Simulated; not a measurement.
## Energy profile

The step: BHF₂ ([F][BH][F]) + CH₂O ([CH2][O]) → CH₃BF₂O ([CH3][O][B]([F])[F]); bonds formed: H2–C6; dative contacts that become bonds: B1–O5; bonds broken: B1–H2 (atoms numbered as in the saddle structure below).

```
8
angstrom
B -0.0966 -0.9574 -0.0319
H 1.0213 -0.4210 -0.2065
F -0.6220 -1.4808 -1.1399
F -0.2113 -1.5972 1.1323
O -1.0905 0.5487 0.2248
C 0.0187 1.0781 0.0521
H 0.3244 1.4625 -0.9343
H 0.6560 1.3671 0.9033
```

Electronic energies by CCSD(T) at an estimated basis limit (MP2 extrapolated from triple and quadruple zeta, plus CCSD(T) − MP2 in triple zeta), on PBE0-D4/def2-TZVP structures; CH3BF2O, closed shell; no counterpoise correction. Computed with an electronic-structure code (basis: def2-TZVPP and def2-QZVPP); correlated methods freeze the cores. Extrapolation: Hartree–Fock as exp(−7.88 √X), correlation as X^−2.97.

Give the profile in eV, counted from the separated reactants. (An estimate is asked for; the value comes from the calculation.)

Computed:
| point | eV |
| --- | --- |
| separated: BHF2 (linked as [F][BH][F]; B1, H2, F3, F4; singlet) + CH2O (linked as [CH2][O]; O5, C6, H7, H8; singlet) | 0.000 |
| start structure | -0.295 |
| saddle | 0.852 |
| end structure | -2.428 |

T1 diagnostic: at most 0.016.

For scale, one of the runs: CCSD(T)/def2-TZVPP, 197 basis functions (an equivalent command: `dft run in.yaml --threads 4`). Time: 64 s of wall clock on 4 CPU threads; the host was shared. Peak host memory: 2.6 GiB.
